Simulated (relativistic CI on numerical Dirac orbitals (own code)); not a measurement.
# Hs⁶⁰⁺: computed level list

Calculated at this level of theory: Dirac-Coulomb-Breit CI, KLI orbitals optimised for each configuration, QED by a radiative potential, unscaled Slater integrals (own radial code, finite nucleus).

CI space (outside the closed core [Ar] 3d10): 4s2 4p6 4d10 4f2, 4s2 4p6 4d9 4f3, 4s2 4p5 4d10 4f3, 4s2 4p6 4d10 4f 5s, 4s2 4p6 4d10 4f 5p, 4s2 4p6 4d10 5s2, 4s 4p6 4d10 4f3, 4s2 4p6 4d9 4f2 5s, 4s2 4p6 4d10 5s 5p, 4s2 4p6 4d10 4f 5d, 4s2 4p6 4d9 4f2 5p, 4s2 4p6 4d10 4f 5f, 4s2 4p6 4d10 4f 5g, 4s2 4p6 4d10 5p 5d, 4s2 4p5 4d10 4f2 5s, 4s2 4p6 4d10 4f 6s, 4s2 4p6 4d10 4f 6p, 4s2 4p6 4d10 4f 6d, 4s2 4p6 4d10 4f 6f, 4s 4p6 4d10 4f 5s2, 4s2 4p6 4d10 4f 7s, 4s 4p6 4d10 4f2 5s, 4s2 4p6 4d10 4f 7p, 4s2 4p6 4d10 5s 5d, 4s2 4p6 4d9 5s2 5d, 4s2 4p6 4d10 5p2, 4s2 4p6 4d9 5s 5p2, 4p6 4d10 4f4, 4p6 4d9 4f5, 4p5 4d10 4f5, 4p6 4d9 4f4 5s, 4s2 4p6 4d10 5d2, 4s2 4p6 4d9 5s 5d2, 4p6 4d10 4f2 5s2, 4p6 4d9 4f3 5s2, 4p5 4d10 4f3 5s2, 4p6 4d10 4f 5s2 5p. Double excitations out of closed p, d and f shells are left out; levels of such configurations are missing from the list, as are those of other unlisted configurations, and high levels can miss mixing partners. These lack a partner that the ground configuration has and come out too high: 4s2 4p6 4d9 4f2 5p, 4s2 4p5 4d10 4f2 5s.

The lowest level is 4s2 4p6 4d10 4f2 3H_4, with 78 % of that term; Hund's rules for 4s2 4p6 4d10 4f2 give 3H with J = 4, in agreement.

```
No.     Configuration  Term  J   E (Ry)    %  Landé g
  1  4s2 4p6 4d10 4f2    3H  4   0.0000   78    0.838
  2  4s2 4p6 4d10 4f2    3F  2   0.4640   65    0.797
  3  4s2 4p6 4d10 4f2    3P  0   1.6844   69         
  4  4s2 4p6 4d10 4f2    3H  5   2.6957  100    1.023
  5  4s2 4p6 4d10 4f2    1G  4   2.9223   43    1.049
  6  4s2 4p6 4d10 4f2    3F  3   2.9628  100    1.073
  7  4s2 4p6 4d10 4f2    1I  6   3.5086   72    1.037
  8  4s2 4p6 4d10 4f2    3P  2   3.5459   52    1.160
  9  4s2 4p6 4d10 4f2    3P  1   3.8908  100    1.492
 10  4s2 4p6 4d10 4f2    3H  6   5.6716   72    1.110
 11  4s2 4p6 4d10 4f2    3F  4   5.7385   59    1.132
 12  4s2 4p6 4d10 4f2    1D  2   6.4080   48    1.179
 13  4s2 4p6 4d10 4f2    1S  0   7.6369   70         
 14      4d9 4f3(4I°)   5H°  4  27.3644   22    0.915
 15      4d9 4f3(4I°)   5H°  3  27.4747   36    0.751
 16      4d9 4f3(4I°)   5G°  2  27.5603   64    0.466
 17      4d9 4f3(2H°)   3H°  5  27.6209   22    0.934
 18      4d9 4f3(4I°)   3L°  7  27.8180   34    0.952
 19      4d9 4f3(4I°)   3K°  6  27.8261   25    0.944
 20      4d9 4f3(2D°)   3D°  2  27.9090   29    1.143
 21      4d9 4f3(2D°)   3P°  1  28.0929   26    1.235
 22      4d9 4f3(2D°)   3G°  4  28.2664   27    1.031
 23      4d9 4f3(2D°)   3F°  3  28.4419   25    1.098
 24      4d9 4f3(4G°)   5D°  0  28.6706   50         
 25      4d9 4f3(2F°)   3F°  3  29.0803   23    1.023
 26      4d9 4f3(2F°)   3H°  5  29.1417   25    1.006
 27      4d9 4f3(2F°)   3P°  1  29.2407   24    1.354
 28      4d9 4f3(2F°)   3D°  2  29.3505   22    1.086
 29      4d9 4f3(2F°)   3G°  4  29.4300   22    1.012
 30      4d9 4f3(4I°)   5H°  5  29.8837   39    1.078
```

Energies count from the lowest computed level; ° marks odd parity. Percentages are summed over parent terms; the parents shown are those of the largest component, closed shells are left out there.

The mean weight of the leading LS term, summed over parents, in these 30 levels is 48 %, and that of the leading jj configuration (from the same eigenvectors) 97 %, so jj coupling describes them better and the LS labels are nominal.

At this charge energies of transitions that change n are usually good to better than 1 %, and those within a shell (Δn = 0) to a few per cent.

LS names give the leading component of a level, which can be under half, so a name can repeat, a term be missing and a line seem to break the LS rules.

Time and hardware: the run behind this took 12 s on one thread of Arm Neoverse V1. The host was shared with other jobs.
